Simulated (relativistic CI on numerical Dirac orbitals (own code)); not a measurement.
## Electric-dipole transitions in Md⁴⁶⁺

These numbers are calculated, not measured: Dirac-Coulomb-Breit CI, orbitals from a KLI potential per configuration, QED by a radiative potential, unscaled Slater integrals (own radial code, finite nucleus).

Configurations in the expansion (outside the closed core [Ar] 3d10): 4s²4p⁶4d¹⁰4f⁹, 4s²4p⁶4d⁹4f¹⁰, 4s²4p⁵4d¹⁰4f¹⁰, 4s²4p⁶4d¹⁰4f⁷5s², 4s4p⁶4d¹⁰4f¹⁰, 4p⁶4d¹⁰4f¹¹, 4p⁶4d¹⁰4f¹⁰5s, 4p⁶4d¹⁰4f⁹5s². Levels of other configurations are missing.

| λ vac (Å) | Lower | Upper | A (s⁻¹) | gf | Branching (%) |
| --- | --- | --- | --- | --- | --- |
| 33.345 | 4s²4p⁶4d¹⁰4f⁹ ⁴K°17/2 [12] | 4s²4p⁶4d⁹4f¹⁰ ⁶K19/2 [200] | 1.65e+10 | 5.51e-02 | 70.7 |
| 33.400 | 4s²4p⁶4d¹⁰4f⁹ ⁴M°21/2 [13] | 4s²4p⁶4d⁹4f¹⁰ ⁶K19/2 [200] | 1.72e+09 | 5.74e-03 | 7.3 |
| 33.434 | 4s²4p⁶4d¹⁰4f⁹ ⁴L°19/2 [14] | 4s²4p⁶4d⁹4f¹⁰ ⁶K19/2 [200] | 1.60e+09 | 5.37e-03 | 6.9 |
| 33.745 | 4s²4p⁶4d¹⁰4f⁹ ⁴M°21/2 [13] | 4s²4p⁶4d⁹4f¹⁰ ⁶L21/2 [199] | 5.56e+09 | 2.09e-02 | 39.6 |
| 33.780 | 4s²4p⁶4d¹⁰4f⁹ ⁴L°19/2 [14] | 4s²4p⁶4d⁹4f¹⁰ ⁶L21/2 [199] | 7.85e+09 | 2.95e-02 | 55.9 |
| 34.574 | 4s²4p⁶4d¹⁰4f⁹ ²L°17/2 [30] | 4s²4p⁶4d⁹4f¹⁰ ⁶K19/2 [200] | 1.78e+09 | 6.37e-03 | 7.6 |
| 35.359 | 4s²4p⁶4d¹⁰4f⁹ ⁴K°17/2 [47] | 4s²4p⁶4d⁹4f¹⁰ ⁶K19/2 [200] | 7.64e+07 | 2.86e-04 | 0.3 |
| 35.386 | 4s²4p⁶4d¹⁰4f⁹ ⁴M°19/2 [49] | 4s²4p⁶4d⁹4f¹⁰ ⁶K19/2 [200] | 5.38e+07 | 2.02e-04 | 0.2 |
| 35.716 | 4s²4p⁶4d¹⁰4f⁹ ²M°19/2 [58] | 4s²4p⁶4d⁹4f¹⁰ ⁶K19/2 [200] | 8.60e+06 | 3.29e-05 | 0.0 |
| 35.775 | 4s²4p⁶4d¹⁰4f⁹ ⁴M°19/2 [49] | 4s²4p⁶4d⁹4f¹⁰ ⁶L21/2 [199] | 6.14e+08 | 2.59e-03 | 4.4 |
| 35.974 | 4s²4p⁶4d¹⁰4f⁹ ²L°17/2 [65] | 4s²4p⁶4d⁹4f¹⁰ ⁶K19/2 [200] | 8.37e+08 | 3.25e-03 | 3.6 |
| 36.112 | 4s²4p⁶4d¹⁰4f⁹ ²M°19/2 [58] | 4s²4p⁶4d⁹4f¹⁰ ⁶L21/2 [199] | 4.06e+06 | 1.75e-05 | 0.0 |
| 36.482 | 4s²4p⁶4d¹⁰4f⁹ ²L°17/2 [81] | 4s²4p⁶4d⁹4f¹⁰ ⁶K19/2 [200] | 7.15e+08 | 2.85e-03 | 3.1 |
| 36.927 | 4s²4p⁶4d¹⁰4f⁹ ²M°19/2 [89] | 4s²4p⁶4d⁹4f¹⁰ ⁶K19/2 [200] | 3.15e+06 | 1.29e-05 | 0.0 |
| 37.030 | 4s²4p⁶4d¹⁰4f⁹ ²M°17/2 [92] | 4s²4p⁶4d⁹4f¹⁰ ⁶K19/2 [200] | 2.74e+07 | 1.13e-04 | 0.1 |
| 37.350 | 4s²4p⁶4d¹⁰4f⁹ ²M°19/2 [89] | 4s²4p⁶4d⁹4f¹⁰ ⁶L21/2 [199] | 3.27e+05 | 1.50e-06 | 0.0 |
| 37.994 | 4s²4p⁶4d¹⁰4f⁹ ⁴M°17/2 [115] | 4s²4p⁶4d⁹4f¹⁰ ⁶K19/2 [200] | 7.99e+06 | 3.46e-05 | 0.0 |
| 38.850 | 4s²4p⁶4d¹⁰4f⁹ ²O°21/2 [126] | 4s²4p⁶4d⁹4f¹⁰ ⁶L21/2 [199] | 1.25e+05 | 6.23e-07 | 0.0 |
| 39.261 | 4s²4p⁶4d¹⁰4f⁹ ²M°19/2 [139] | 4s²4p⁶4d⁹4f¹⁰ ⁶L21/2 [199] | 3.35e+05 | 1.70e-06 | 0.0 |
| 40.693 | 4s²4p⁶4d¹⁰4f⁹ ²L°17/2 [167] | 4s²4p⁶4d⁹4f¹⁰ ⁶K19/2 [200] | 1.07e+06 | 5.30e-06 | 0.0 |

Terms are leading LS components. Brackets give the number of a level in order of energy, since labels repeat. The list gives strong lines, with weight on those to low levels, without lines whose two gauges differ by over a factor of 2.5, among the lowest 200 of 2768 levels, so that lines to higher ones, which can be the strongest, are missing. Levels whose partners in the same complex of configurations lie outside the list can be far off, and so can their lines. Rates are taken at the computed energies, electric ones in the length gauge.

At this charge energies of transitions that change n are usually good to better than 1 %, and those within a shell (Δn = 0) to a few per cent.

(1) From the table, what is the radiative lifetime of 4s²4p⁶4d⁹4f¹⁰ ⁶K19/2?

Answers

(1) The listed rates from this level add up to about 2.33e+10 s⁻¹, 100 % of its decay; with all channels τ = 4.28e-11 s.

LS names give the leading component of a level, which can be under half, so a name can repeat, a term be missing and a line seem to break the LS rules.

Run time: the calculation behind this took 1.1 s of wall time on one thread (processor not recorded).
